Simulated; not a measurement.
The sulfur ion S4+, 12 electrons, occupied as [He] 2s2 2p5 3s2 3p1 (not the ground configuration).

All-electron calculation, scalar-relativistic Kohn-Sham, PBEsol, spin-polarised, spherical densities, finite nucleus; open shells are filled with parallel spins first; Fermi nuclear charge, rms radius 3.2611 fm. Program: a radial shooting solver on a logarithmic mesh with Libxc functionals.

Energy parts (hartree):
total: -387.90384
kinetic: 389.47537
electron-nucleus: -892.48383
Hartree: 137.36125
exchange-correlation: -22.25665

Orbitals (lengths in bohr, moments of r in powers of bohr):
| orbital | occ. | eigenvalue (hartree) | <r^4> | <r^2> | <1/r> |
|---|---|---|---|---|---|
| 1s up | 1 | -91.97841 | 0.0004131 | 0.01265 | 15.64 |
| 1s down | 1 | -91.89027 | 0.0004115 | 0.01263 | 15.65 |
| 2s up | 1 | -10.87984 | 0.1186 | 0.2579 | 3.152 |
| 2s down | 1 | -10.73301 | 0.1203 | 0.2597 | 3.137 |
| 2p up | 3 | -8.95108 | 0.1042 | 0.2230 | 3.060 |
| 2p down | 2 | -8.78109 | 0.1069 | 0.2257 | 3.045 |
| 3s up | 1 | -2.65599 | 7.402 | 2.205 | 1.002 |
| 3s down | 1 | -2.57199 | 7.685 | 2.241 | 0.9960 |
| 3p up | 1 | -2.18217 | 9.766 | 2.487 | 0.9246 |
| 3p down | 0 | -2.10018 | 10.33 | 2.550 | 0.9161 |

The highest occupied level is 3p up at -59.380 eV. Spin moment in Bohr magnetons: 2.

The calculation behind this took 0.14 s on one thread (processor not recorded).
